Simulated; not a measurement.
One change: `C=C[SiH](F)F` becomes `C=C[Si](F)(F)[SiH3]`.

PBE0-D4/def2-TZVP geometries, multiplicity 1. Each molecule was computed in one conformer, which needn't be the lowest.

```json
{"property": "HOMO energy (B3LYP/def2-TZVPP) / eV", "`C=C[SiH](F)F`": "-8.36"}
{"property": "LUMO energy (PBE0/def2-TZVPP) / eV", "`C=C[SiH](F)F`": "-1.04"}
{"property": "LUMO energy (ωB97M-V/def2-TZVPP) / eV", "`C=C[SiH](F)F`": "1.08"}
{"property": "HOMO–LUMO gap (PBE0/def2-TZVPP) / eV", "`C=C[SiH](F)F`": "7.57"}
{"property": "HOMO–LUMO gap (PBE/def2-TZVPP) / eV", "`C=C[SiH](F)F`": "5.42"}
{"property": "HOMO energy (ωB97M-V/def2-TZVPP) / eV", "`C=C[SiH](F)F`": "-10.87"}
```

What does the change do to each property? (An estimate is asked.)

Computed: 
| property | `C=C[Si](F)(F)[SiH3]` | shift |
| --- | --- | --- |
| HOMO energy (B3LYP/def2-TZVPP) / eV | -7.96 | 0.40 |
| LUMO energy (PBE0/def2-TZVPP) / eV | -1.20 | -0.16 |
| LUMO energy (ωB97M-V/def2-TZVPP) / eV | 0.83 | -0.25 |
| HOMO–LUMO gap (PBE0/def2-TZVPP) / eV | 6.96 | -0.61 |
| HOMO–LUMO gap (PBE/def2-TZVPP) / eV | 4.83 | -0.59 |
| HOMO energy (ωB97M-V/def2-TZVPP) / eV | -10.23 | 0.64 |

With PBE0 the HOMO rises by 0.45 eV and the LUMO falls by 0.16 eV, so the gap narrows by about 0.61 eV. PBE moves the HOMO by 0.48 eV and ωB97M-V by 0.64 eV.

B3LYP here is the variant with VWN-RPA as its local correlation; programs differ in this.

Positive LUMOs are unbound, so they and the gaps depend on the basis.

Wall-clock times of runs on species here (9 to 12 atoms): PBE0-D4/def2-TZVPP single point (2 runs), 3 to 4.4 s each on 2 threads, plus one NVIDIA H100 GPU for one of the runs; PBE0-D4/def2-TZVP vibrational analysis, 3.5 min on 2 threads. The processor was AMD EPYC 7R13 (where recorded). Some hosts and some GPUs were shared with other jobs. The program was a development build.
